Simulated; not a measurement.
Reactions of C₂H₄IN, SMILES `C=C(N)I`.

Isolated molecules relaxed with PBE0-D4/def2-TZVP; ΔE leaves out vibrations. CCSD(T)/CBS is the MP2 limit (def2-TZVPP, def2-QZVPP) plus CCSD(T) − MP2 in def2-TZVPP, frozen cores. This one scheme is used for every species, atoms too. Functionals use def2-TZVPP. Open shells (•) are unrestricted, without spin–orbit coupling. Spin–orbit coupling would lower the free atoms: a little for C; strongly for I. Elements past krypton have def2 core potentials. Bonds to I are less sure, by a few kJ/mol each and by 10 to 20 or more in all where they break to atoms, as the def2 sets lack core-valence functions. Each species was taken in one conformer, which may not be the lowest.

```csv
reaction,B2PLYP (kcal/mol),MP2/CBS(def2) (kcal/mol),HF/CBS(def2) (kcal/mol),r2SCAN-D4 (kcal/mol)
`C=C(N)I` + CH₃NH₂ → `C=C(I)NC` + NH₃,-4.9,-6.8,-2.8,-5.4
`C=C(N)I` → 2 C• + 4 H• + I• + N•,686.0,708.9,472.1,693.7
`C=C(N)I` + `OBS` → `C=C(N)SBO` + HI,-5.3,-4.6,-4.1,-6.4
`C=C(N)I` + H₂ → `C=CI` + NH₃,-15.8,-14.0,-20.9,-12.8
`C=C(N)I` + `[AlH3]` → `C=[C](N)[AlH2]` + HI,-13.0,-10.4,-14.5,-13.3
```

**Question.** Give the CCSD(T)/CBS values in the same order. (Best estimate.)

**Answer.** Computed: -5.7, 693.2, -5.5, -16.0, -12.1 kcal/mol.

Largest T1 diagnostic: 0.013, for `OBS`.

Wall-clock times of runs on species here (2 to 12 atoms): PBE0-D4/def2-TZVPP single point (11 runs), 0.05 to 3.9 s each; PBE0-D4/def2-TZVP vibrational analysis (9 runs), 0.15 s to 2.6 min each. They ran on 2 to 4 threads of various AMD EPYC, Arm Neoverse and Intel Xeon processors (where recorded). Some hosts were shared, so the times are rough. The program was a development build.
